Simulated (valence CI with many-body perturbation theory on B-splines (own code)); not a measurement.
E1 transitions of Ds¹⁰³⁺

Level of theory: relativistic CI+MBPT: five valence electrons over a frozen Dirac-Fock core [He], radial functions for each j: 9 s, 9 p, 8 d, 6 f, 3 g, 1 h, with the one-electron correlation potential Σ1 (screened to all orders), the two-electron term Σ2, the three-electron term Σ3, Breit, model QED; selected single and double excitations, second order for the rest (own B-spline code, finite nucleus).

No measured spectrum was set against this ion. As an estimate, large intervals hold to a few tenths of a per cent, small ones and those within an open d or f shell to about a per cent. Among the levels kept, up to 1700 cm⁻¹ of a level comes from second order outside the variational space, and about a tenth of that is noise between levels of different J, which matters for small intervals.

Lines 1 to 50 of 300 in falling wavelength, among levels below 32862 eV, chosen from the strongest by gf and those to the six lowest levels. Wavelengths and rates use the calculated energies. Electric multipoles are in the length gauge, E1 and E2 with the static RPA response of the core. Weak lines are less certain than strong ones. Lines between different terms over intervals too small for the method are left out, as are lines whose strength nearly cancels. The highest levels of a list are the least certain.

Levels are named by their leading jj configuration (3d3/2^4 stands for four electrons in 3d with j = 3/2), which in mixed levels can hold well under half, so a name can repeat and another be missing. Letters in brackets count levels of one name in rising energy.

```csv
λ vac (nm),Upper,Lower,A (s⁻¹),S (a.u.) with core polarisation,S without
34.69,(2s^2 2p1/2^2 5p1/2) J=1/2,(2s^2 2p1/2^2 5s) J=1/2,1.47e+09,6.07e-02,6.07e-02
9.047,(2s^2 2p1/2^2 4f7/2) J=7/2,(2s^2 2p1/2^2 4d5/2) J=5/2,2.66e+10,7.78e-02,7.78e-02
5.984,(2s 2p1/2^2 2p3/2 3p1/2) J=3/2 [a],(2s 2p1/2^2 2p3/2 3s) J=5/2,2.27e+10,9.62e-03,9.62e-03
4.396,(2s^2 2p1/2^2 4f5/2) J=5/2,(2s^2 2p1/2^2 4d3/2) J=3/2,2.13e+11,5.36e-02,5.36e-02
4.288,(2s^2 2p1/2 2p3/2 3p1/2) J=3/2 [b],(2s^2 2p1/2 2p3/2 3s) J=5/2,4.41e+10,6.86e-03,6.86e-03
3.985,(2s^2 2p1/2^2 4d5/2) J=5/2,(2s^2 2p1/2^2 4p3/2) J=3/2,4.50e+11,8.44e-02,8.44e-02
2.030,(2s 2p1/2^2 2p3/2^2) J=5/2,(2s^2 2p1/2 2p3/2^2) J=5/2,4.12e+10,1.02e-03,1.02e-03
1.990,(2s 2p1/2^2 2p3/2^2) J=5/2,(2s^2 2p1/2 2p3/2^2) J=3/2,5.14e+10,1.20e-03,1.20e-03
1.781,(2s 2p1/2^2 2p3/2^2) J=1/2,(2s^2 2p1/2 2p3/2^2) J=1/2,1.33e+11,7.39e-04,7.40e-04
1.713,(2s^2 2p1/2 2p3/2 3d5/2) J=3/2 [b],(2s^2 2p1/2 2p3/2 3p3/2) J=1/2 [b],6.64e+11,6.60e-03,6.60e-03
1.712,(2s^2 2p1/2 2p3/2 3d5/2) J=5/2 [a],(2s^2 2p1/2 2p3/2 3p3/2) J=5/2 [b],3.34e+11,4.97e-03,4.97e-03
1.696,(2s^2 2p1/2 2p3/2 3d5/2) J=1/2,(2s^2 2p1/2 2p3/2 3p3/2) J=1/2 [b],8.95e+11,4.31e-03,4.31e-03
1.692,(2s^2 2p1/2 2p3/2 3d5/2) J=3/2 [a],(2s^2 2p1/2 2p3/2 3p3/2) J=3/2 [b],5.02e+11,4.80e-03,4.80e-03
1.663,(2s^2 2p1/2 2p3/2 3d5/2) J=5/2 [b],(2s^2 2p1/2 2p3/2 3p3/2) J=5/2 [b],2.67e+11,3.63e-03,3.63e-03
1.657,(2s^2 2p1/2 2p3/2 3d5/2) J=7/2 [b],(2s^2 2p1/2 2p3/2 3p3/2) J=5/2 [b],1.23e+12,2.21e-02,2.21e-02
1.655,(2s^2 2p1/2 2p3/2 3d5/2) J=5/2 [b],(2s^2 2p1/2 2p3/2 3p3/2) J=3/2 [b],1.10e+12,1.47e-02,1.47e-02
1.652,(2s^2 2p1/2^2 3d5/2) J=5/2,(2s^2 2p1/2^2 3p3/2) J=3/2,1.56e+12,2.09e-02,2.09e-02
1.632,(2s^2 2p1/2 2p3/2 3d5/2) J=7/2 [a],(2s^2 2p1/2 2p3/2 3p3/2) J=5/2 [a],1.63e+12,2.79e-02,2.79e-02
1.627,(2s^2 2p1/2 2p3/2 3d5/2) J=9/2,(2s^2 2p1/2 2p3/2 3p3/2) J=7/2,1.62e+12,3.45e-02,3.45e-02
1.594,(2s^2 2p1/2 2p3/2 3d5/2) J=5/2 [a],(2s^2 2p1/2 2p3/2 3p3/2) J=3/2 [a],1.11e+12,1.33e-02,1.33e-02
1.580,(2s^2 2p1/2 2p3/2 3d5/2) J=3/2 [a],(2s^2 2p1/2 2p3/2 3p3/2) J=1/2 [a],9.16e+11,7.13e-03,7.13e-03
1.545,(2s^2 2p1/2 2p3/2 3d5/2) J=7/2 [b],(2s^2 2p1/2 2p3/2 3p3/2) J=7/2,3.78e+11,5.51e-03,5.51e-03
1.539,(2s^2 2p1/2 2p3/2 3d5/2) J=5/2 [b],(2s^2 2p1/2 2p3/2 3p3/2) J=5/2 [a],2.92e+11,3.15e-03,3.15e-03
1.529,(2s 2p1/2^2 2p3/2^2) J=3/2,(2s^2 2p1/2 2p3/2^2) J=5/2,1.66e+11,1.18e-03,1.18e-03
1.506,(2s 2p1/2^2 2p3/2^2) J=3/2,(2s^2 2p1/2 2p3/2^2) J=3/2,4.48e+10,3.02e-04,3.02e-04
1.501,(2s^2 2p1/2 2p3/2 3d5/2) J=3/2 [b],(2s^2 2p1/2 2p3/2 3p3/2) J=3/2 [a],8.76e+11,5.85e-03,5.85e-03
0.9685,(2s^2 2p1/2^2 4d3/2) J=3/2,(2s^2 2p1/2^2 4p1/2) J=1/2,2.48e+13,4.45e-02,4.45e-02
0.9516,(2s^2 2p1/2^2 4p3/2) J=3/2,(2s^2 2p1/2^2 4s) J=1/2,2.74e+13,4.65e-02,4.65e-02
0.9417,(2s 2p1/2^2 2p3/2 3s) J=3/2 [b],(2s^2 2p1/2^2 4s) J=1/2,9.23e+11,1.52e-03,1.52e-03
0.4304,(2s^2 2p1/2^2 5p1/2) J=1/2,(2s^2 2p1/2^2 4d3/2) J=3/2,8.89e+13,7.00e-03,7.00e-03
0.4283,(2s^2 2p1/2^2 5s) J=1/2,(2s^2 2p1/2^2 4p3/2) J=3/2,1.55e+14,1.20e-02,1.20e-02
0.4134,(2s 2p1/2^2 2p3/2 3p3/2) J=5/2 [a],(2s 2p1/2^2 2p3/2 3s) J=3/2 [b],7.17e+12,1.50e-03,1.50e-03
0.4116,(2s 2p1/2^2 2p3/2 3p3/2) J=1/2 [a],(2s 2p1/2^2 2p3/2 3s) J=3/2 [b],1.35e+13,9.30e-04,9.30e-04
0.4103,(2s^2 2p1/2 2p3/2 3d3/2) J=3/2 [a],(2s^2 2p1/2 2p3/2 3p1/2) J=3/2 [b],7.47e+12,1.02e-03,1.02e-03
0.4081,(2s 2p1/2^2 2p3/2 3p3/2) J=1/2 [a],(2s 2p1/2^2 2p3/2 3s) J=1/2,9.30e+12,6.24e-04,6.24e-04
0.4065,(2s^2 2p1/2 2p3/2 3d3/2) J=5/2 [b],(2s^2 2p1/2 2p3/2 3p1/2) J=3/2 [b],4.88e+13,9.71e-03,9.71e-03
0.4057,(2s^2 2p1/2 2p3/2 3d3/2) J=3/2 [b],(2s^2 2p1/2 2p3/2 3p1/2) J=3/2 [b],4.45e+13,5.87e-03,5.87e-03
0.4031,(2s^2 2p1/2 2p3/2 3d3/2) J=1/2 [b],(2s^2 2p1/2 2p3/2 3p1/2) J=3/2 [b],5.18e+13,3.35e-03,3.35e-03
0.3985,(2s 2p1/2^2 2p3/2 3d3/2) J=5/2 [a],(2s 2p1/2^2 2p3/2 3p1/2) J=3/2 [a],3.89e+13,7.29e-03,7.29e-03
0.3978,(2s 2p1/2^2 2p3/2 3p3/2) J=3/2 [a],(2s 2p1/2^2 2p3/2 3s) J=3/2 [a],8.50e+13,1.06e-02,1.06e-02
0.3977,(2s^2 2p1/2^2 3d3/2) J=3/2,(2s^2 2p1/2^2 3p1/2) J=1/2,8.36e+13,1.04e-02,1.04e-02
0.3975,(2s 2p1/2^2 2p3/2 3d3/2) J=5/2 [a],(2s 2p1/2^2 2p3/2 3p1/2) J=5/2,4.47e+13,8.31e-03,8.31e-03
0.3975,(2s 2p1/2^2 2p3/2 3d3/2) J=3/2 [b],(2s 2p1/2^2 2p3/2 3p1/2) J=3/2 [b],3.64e+13,4.52e-03,4.52e-03
0.3973,(2s 2p1/2^2 2p3/2 3d3/2) J=3/2 [b],(2s 2p1/2^2 2p3/2 3p1/2) J=1/2,4.65e+13,5.76e-03,5.76e-03
0.3971,(2s 2p1/2^2 2p3/2 3d3/2) J=5/2 [b],(2s 2p1/2^2 2p3/2 3p1/2) J=3/2 [b],8.26e+13,1.53e-02,1.53e-02
0.3971,(2s 2p1/2^2 2p3/2 3p3/2) J=5/2 [b],(2s 2p1/2^2 2p3/2 3s) J=3/2 [b],9.60e+13,1.78e-02,1.78e-02
0.3968,(2s 2p1/2^2 2p3/2 3d3/2) J=3/2 [a],(2s 2p1/2^2 2p3/2 3p1/2) J=3/2 [a],6.70e+13,8.27e-03,8.27e-03
0.3964,(2s 2p1/2^2 2p3/2 3d3/2) J=7/2,(2s 2p1/2^2 2p3/2 3p1/2) J=5/2,8.40e+13,2.07e-02,2.07e-02
0.3964,(2s^2 2p1/2 2p3/2 3p3/2) J=1/2 [a],(2s^2 2p1/2 2p3/2 3s) J=3/2 [b],2.92e+13,1.80e-03,1.80e-03
0.3961,(2s^2 2p1/2 2p3/2 3d3/2) J=5/2 [a],(2s^2 2p1/2 2p3/2 3p1/2) J=5/2,2.27e+13,4.18e-03,4.18e-03
```

The calculation behind this needed 3.2 min of wall time on one thread of Intel Xeon Platinum 8375C (Ice Lake). The host was shared with other jobs, which can slow a run.
